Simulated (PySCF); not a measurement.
Species: C₃H₁₀BN.
Atom-mapped SMILES: `[BH2:1][NH:2][CH:3]([CH3:4])[CH3:5]` (hydrogens: H6, H7 on B1; H8 on N2; H9 on C3; H10, H11, H12 on C4; H13, H14, H15 on C5)

Theory: PBE0-D3(BJ)/def2-SVP geometry optimisation, gas phase (PySCF 2.14.0).

Task: What internal coordinates does the optimisation give?

Result: 
```json
{"bond": "B1–N2", "length (Å)": "1.387", "order": "single"}
{"bond": "N2–C3", "length (Å)": "1.453", "order": "single"}
{"bond": "C3–C4, C3–C5", "length (Å)": "1.524", "order": "single"}
{"bond": "B1–H6, B1–H7", "length (Å)": "1.211", "order": "single"}
{"bond": "N2–H8", "length (Å)": "1.016", "order": "single"}
{"bond": "C3–H9", "length (Å)": "1.102", "order": "single"}
{"bond": "C4–H10 and 5 like bonds", "length (Å)": "1.101", "order": "single"}
```

Bonds in one row agree within 0.01 Å and their mean is given. Orders are formal, as drawn. A selection of angles:
```json
{"angle": "N2–B1–H6", "degrees": "119.0"}
{"angle": "H6–B1–H7", "degrees": "122.0"}
{"angle": "B1–N2–C3", "degrees": "127.7"}
{"angle": "B1–N2–H8", "degrees": "119.2"}
{"angle": "C3–N2–H8", "degrees": "113.1"}
{"angle": "N2–C3–C4", "degrees": "110.9"}
{"angle": "N2–C3–H9", "degrees": "105.9"}
{"angle": "C4–C3–C5", "degrees": "111.8"}
{"angle": "C4–C3–H9", "degrees": "108.5"}
{"angle": "C3–C4–H10", "degrees": "111.1"}
{"angle": "H10–C4–H11", "degrees": "107.6"}
```

Dihedral angles: B1–N2–C3–C4 117° (anticlinal).

Of the pairs four or more bonds apart, H6···H9 is among the closest relative to their van der Waals radii: 2.42 Å, 101 % of the sum of Bondi's values. B1 (three-coordinate boron) is planar (angles 122.0°, 119.0° and 119.0°, sum 360.0°, 0.00 Å off the plane of its three neighbours). N2 (boron-bound nitrogen) is planar (angles 127.7°, 119.2° and 113.1°, sum 360.0°, 0.00 Å off the plane of its three neighbours).

Point group: Cs (every atom within 0.08 Å of its image). PBE0-D3(BJ)/def2-SVP frequencies: not computed here. One conformer, not necessarily the lowest.

The PBE0-D3(BJ)/def2-SVP geometry optimisation behind this (15 atoms in its input) took 49 s (wall time) on one thread of Arm Neoverse V1, with a peak memory of 0.51 GiB. The host was shared, so the time is rough.
